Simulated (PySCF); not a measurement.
Computed data sheet: `F[C@@H]1CCO[SiH2]1`

C3H7FOSi.
Z-matrix (Å and degrees, PBE0-D3(BJ)/def2-SVP geometry), rows numbered from 1:
```
F 
C   1  1.3917
C   2  1.5217  1  109.41
C   3  1.5300  2  107.69  1   -76.95
O   4  1.4163  3  108.43  2   -43.26
Si  5  1.6803  4  112.79  3    26.74
H   2  1.1017  1  108.26  3   122.42
H   3  1.1024  2  111.08  1    46.62
H   3  1.1038  2  108.31  1   164.88
H   4  1.1054  3  110.02  2    77.01
H   4  1.1012  3  111.78  2  -163.35
H   6  1.4891  2  112.94  1   -22.86
H   6  1.4921  2  114.81  1  -150.24
```

Structural features include: C–F bond, Si–H bond and C–Si bond.

From PBE0-D3(BJ)/def2-SVP geometry optimisation, gas phase (PySCF):

| Property | Result |
| --- | --- |
| Point group | C1 |
| Rotational constants A, B, C | 3.873, 3.060, 2.131 GHz |

From CAM-B3LYP/def2-SVPD ground state, ΔSCF and vertical TDDFT (core frozen in the response) (PySCF):

| Quantity | Value |
| --- | --- |
| Dipole moment | 1.89 D |
| HOMO energy | -9.44 eV |
| LUMO energy | 1.10 eV |
| HOMO–LUMO gap | 10.54 eV |
| Lowest singlet excitation | 7.08 eV (175 nm, f = 0.005) |
| Strongest line among the 10 lowest singlet transitions | S7 at 8.47 eV (146 nm, f = 0.049) |
| Lowest triplet excitation (Tamm–Dancoff) | 6.73 eV |
| Static isotropic polarisability | 63.1 au |
| Vertical ionisation energy | 10.30 eV |
| Electronic spatial extent ⟨r²⟩ about the centre of nuclear charge | 637 bohr² |

From PBE0/pcSseg-1 ground state and GIAO shieldings, non-relativistic (PySCF):

| Item | Value |
| --- | --- |
| Lowest Hirshfeld atomic charge | -0.24 e on O5 |
| Highest Hirshfeld atomic charge | +0.40 e on Si6 |
| 13C chemical shifts (computed TMS as zero) by class | 88.7 (C2), 68.1 (C4), 39.1 (C3) ppm |
| 1H chemical shifts (computed TMS as zero) by class | 5.07 (H12), 4.96 (H13), 4.87 (H7), 4.16 (H11), 4.04 (H10), 2.24 (H8), 1.52 (H9) ppm |
| Isotropic shieldings of nuclei other than C and H, by class | 306 (O5), 419 (F1), 347 (Si6) ppm |
| Mayer bond orders between heavy atoms | F1–C2 0.84, C2–C3 1.01, C3–C4 1.01, C4–O5 0.89, O5–Si6 0.96, Si6–C2 0.86 |

**delta-SCF UKS SCAN, pcX-2 on the ionised atom, pcseg-1 elsewhere, spin-free X2C; 2p3/2 from a spin–orbit splitting computed afterwards within the 2p shell (PySCF)**

| Item | Value |
| --- | --- |
| Core binding energies | Si2p3/2 107.4 (Si6), C1s 291.1 (C3), C1s 292.3 (C4), C1s 292.5 (C2), O1s 538.0 (O5), F1s 692.2 (F1), Si1s 1847.2 (Si6) eV |

Monoisotopic mass from the formula: 106.0250 u.

The rotational constants make it an asymmetric top with κ = (2B − A − C)/(A − C) = 0.07, midway between the prolate (−1) and oblate (+1) limits. A dipole of 1.89 D is allowed in C1, and pure rotational transitions are dipole-allowed. With B = h/(8π²I), that is 505.379 GHz u Å² over I, the principal moments of inertia are 130.5, 165.2 and 237.2 u Å² (most abundant isotopes); the inertial defect Ic − Ia − Ib is -58.5 u Å² (zero for a rigid planar frame, negative otherwise). The ΔSCF ionisation energy exceeds −ε(HOMO) by 0.86 eV with CAM-B3LYP. In wavenumbers S1 is 57100 cm⁻¹ (1 eV = 8065.54 cm⁻¹). The vertical singlet–triplet gap S1 − T1 is 0.35 eV (TDDFT singlet less Tamm–Dancoff triplet; S1: HOMO→LUMO, weight 0.89; T1: HOMO→LUMO, weight 0.85).

One conformer stands for the species.

Timing: 4 timed runs behind this (inputs of 13 atoms) needed 17 s to 1.7 min of wall time each, on one thread of Arm Neoverse V1. For example: PBE0/pcSseg-1 NMR shielding, 17 s; PBE0-D3(BJ)/def2-SVP geometry optimisation, 52 s; TDDFT CAM-B3LYP/def2-SVPD, 1.7 min. Each time covers all that its run computed. The hosts were shared with other jobs.
